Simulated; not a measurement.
The numbers below are computed, except where a source is named.
Q: The mean radii <r> (bohr) of the occupied orbitals of an atom or ion are listed with their occupations. Level of theory: scalar-relativistic Kohn-Sham, LDA (Slater exchange, Perdew-Wang correlation), spin-unpolarised, spherical densities, finite nucleus; Fermi nuclear charge, rms radius of each element as measured or else 0.836 A^(1/3) + 0.57 fm (a radial shooting solver on a logarithmic mesh with Libxc functionals).

| orbital | occ. | <r> |
|---|---|---|
| 1s | 2 | 0.01261 |
| 2s | 2 | 0.05288 |
| 2p | 6 | 0.05001 |
| 3s | 2 | 0.1366 |
| 3p | 6 | 0.1420 |
| 3d | 10 | 0.1295 |
| 4s | 2 | 0.2941 |
| 4p | 6 | 0.3190 |
| 4d | 10 | 0.3300 |
| 4f | 14 | 0.3215 |
| 5s | 2 | 0.6007 |
| 5p | 6 | 0.6790 |
| 5d | 10 | 0.7876 |
| 6s | 2 | 1.313 |
| 6p | 6 | 1.623 |
| 5f | 8 | 1.160 |

Name the element and its charge.

A: Z = 97, berkelium, charge +3: Bk3+ in [Rn] 5f8. The 1s radius gives Z: for a bare nucleus <r> = (2 gamma + 1)/(2Z) with gamma = sqrt(1 - (Z/c)^2), 0.01244 bohr for Z = 97, and screening makes it slightly larger (0.01261 here). The occupations add up to 94, and the charge is Z minus that.

Timing: the calculation behind this took 0.18 s (wall time) on one thread (processor not recorded).
